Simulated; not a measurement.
Relaxation of C3H7AlS (12 atoms, charge 0, multiplicity 1), to a largest force component of 0.015 eV/Å in at most 40 steps.

Computed with RKS r2SCAN/STO-3G.

```xyz
12
Properties=species:S:1:pos:R:3:forces:R:3
C -1.855 -0.059 0.489 0.39 2.47 -0.55
Al -0.061 -0.417 1.109 0.44 -0.59 1.36
C 1.477 -0.116 -0.113 1.84 -1.60 2.92
C 1.131 0.355 -1.457 -1.28 -12.90 2.95
S 1.040 1.734 -1.813 -0.34 16.58 -4.73
H -2.516 -0.921 0.519 -0.26 -0.22 -0.10
H -2.328 0.764 1.132 0.59 -1.34 -0.89
H -1.829 0.374 -0.575 -0.26 -0.90 1.60
H 0.179 -0.941 2.635 -0.20 0.73 -2.16
H 2.204 0.613 0.400 -1.15 -0.95 -0.77
H 2.034 -1.083 -0.188 -0.31 0.30 0.29
H 0.600 -0.358 -2.104 0.53 -1.60 0.08
```

Q: Where does it end, and by what steps?

A: It did not converge within its limit. The force dipped under the threshold on the way, but the program's further checks kept it going. Limits of this set-up: minimal basis. After 39 steps the energy has fallen by 2.058 eV; H9 moved furthest, 1.54 Å. The start is strongly strained (largest force component 17 eV/Å).

```tsv
step	energy less start (eV)	largest force component (eV/Å)	accepted
0	0.0000	16.584	yes
2	-1.8871	2.054	yes
4	-2.0329	0.418	yes
6	-2.0431	0.040	yes
8	-2.0445	0.031	yes
10	-2.0447	0.005	yes
12	-2.0449	0.068	yes
14	-2.0453	0.022	yes
16	-2.0456	0.081	yes
18	-2.0463	0.062	yes
20	-2.0467	0.060	yes
22	-2.0476	0.030	yes
24	-1.9893	0.706	no
26	-2.0486	0.087	yes
28	-2.0493	0.127	yes
30	-2.0512	0.141	yes
32	-2.0527	0.118	yes
34	-2.0505	0.273	no
36	-2.0554	0.085	yes
38	-2.0572	0.100	yes
39	-2.0580	0.125	yes
```

```xyz
12
Properties=species:S:1:pos:R:3
C -1.856 -0.291 0.545
Al -0.064 0.030 1.118
C 1.363 -0.341 -0.135
C 1.160 0.537 -1.357
S 1.932 1.919 -1.716
H -1.974 -1.287 0.099
H -2.593 -0.211 1.354
H -2.159 0.428 -0.231
H 0.273 0.585 2.478
H 2.348 -0.160 0.320
H 1.298 -1.402 -0.432
H 0.350 0.137 -2.009
```

Run time: 5.3 min on 1 thread of Intel(R) Xeon(R) Processor @ 2.50GHz (Skylake/Cascade Lake), on a shared host, peak memory 0.16 GiB.
